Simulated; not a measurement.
Values are calculated unless marked as measured or tabulated.
All-electron atom: the fermium ion Fm84+ in [He] 2s2 2p5.75 3s2 3p4 3d0.25 (fractional occupations, a model configuration).

Code: a radial shooting solver on a logarithmic mesh with Libxc functionals. Model: scalar-relativistic Kohn-Sham, PBE, spin-polarised, spherical densities, finite nucleus; open shells are filled with parallel spins first (spin-orbit coupling, left out, can overturn this in heavy ions); Fermi nuclear charge, rms radius 5.89 fm (estimated from 0.836 A^(1/3) + 0.57 fm).

Energy parts (hartree):
part                       energy
total                 -24857.3806
kinetic                32193.6830
electron-nucleus      -58678.5426
Hartree                 1876.0993
exchange-correlation    -248.6202

Orbitals (lengths in bohr, moments of r in powers of bohr):
orbital  occ.  eigenvalue (hartree)      <r^2>      <r>
1s up       1             -5543.764  0.0002048  0.01200
1s down     1             -5543.176  0.0002048  0.01200
2s up       1             -1305.517   0.002971  0.04989
2s down     1             -1304.867   0.002970  0.04988
2p up       3             -1107.722   0.002766  0.04751
2p down  2.75             -1106.934   0.002766  0.04751
3s up       1             -518.4799    0.01726   0.1228
3s down     1             -517.1664    0.01728   0.1229
3p up       3             -462.0290    0.01845   0.1261
3p down     1             -460.7318    0.01848   0.1262
3d up    0.25             -427.4260    0.01473   0.1131
3d down     0             -426.2703    0.01473   0.1131

The highest occupied level is 3d up at -11630.9 eV. Spin moment in Bohr magnetons: 2.5. Summed over all electrons, <r^2> = 0.1343 bohr^2, which gives a Langevin (diamagnetic) susceptibility term of -0.106 x 10^-6 cm^3/mol. The density falls to 0.001 e/bohr^3 at r = 0.41 bohr.

Time and hardware: the run behind this took 0.16 s of wall time on one thread (processor not recorded).
